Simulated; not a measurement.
Valence configurations of Db III (all share [Rn]). All-electron calculation, Dirac Kohn-Sham, PBE, spin-unpolarised, spherical densities, finite nucleus; open shells fill j = l - 1/2 first; Fermi nuclear charge, rms radius 5.96 fm (estimated from 0.836 A^(1/3) + 0.57 fm). Program: a radial shooting solver on a logarithmic mesh with Libxc functionals. Energies are relative to 5f14 6d2 7s1; eigenvalues in eV.

\begin{tabular}{lrrrrrr}
valence & E (eV) & e(5f5/2) & e(5f7/2) & e(6d3/2) & e(7p1/2) & e(7s1/2) \\ \hline
5f14 6d1 7s2 & -0.969 & -44.052 & -40.710 & -20.616 & - & -21.360 \\
5f14 6d2 7s1 & 0.000 & -41.917 & -38.581 & -19.255 & - & -20.444 \\
5f14 6d3 & 1.400 & -39.902 & -36.572 & -17.961 & - & - \\
5f14 6d1.5 7s1 7p0.5 & 2.374 & -43.517 & -40.177 & -20.345 & -15.365 & -21.212 \\
5f14 6d1 7s1 7p1 & 4.981 & -45.136 & -41.792 & -21.437 & -15.987 & -21.974 \\
5f13.5 6d2 7s1.5 & 9.792 & -45.716 & -42.318 & -20.688 & - & -21.271 \\
5f13.5 6d2 7s1 7p0.5 & 12.769 & -46.255 & -42.856 & -21.103 & -15.608 & -21.581 \\
5f13 6d2 7s2 & 21.063 & -49.598 & -46.138 & -22.151 & - & -22.087 \\
5f11.5 6d4 7s1.5 & 60.941 & -56.794 & -53.160 & -23.581 & - & -22.547 \\
5f11.5 6d2 7s1.5 7p2 & 77.999 & -63.681 & -60.029 & -28.257 & -18.606 & -25.591 \\
\end{tabular}

NIST lists [Rn] 5f14 6d2 7s1 as the ground configuration; this level of theory puts 5f14 6d1 7s2 lower, by 0.969 eV. The energies are those of spherical spin-averaged densities, not of single terms.

Time and hardware: 10 timed runs behind this took 0.22 to 0.24 s of wall time each (median 0.23 s), on one thread (processor not recorded).
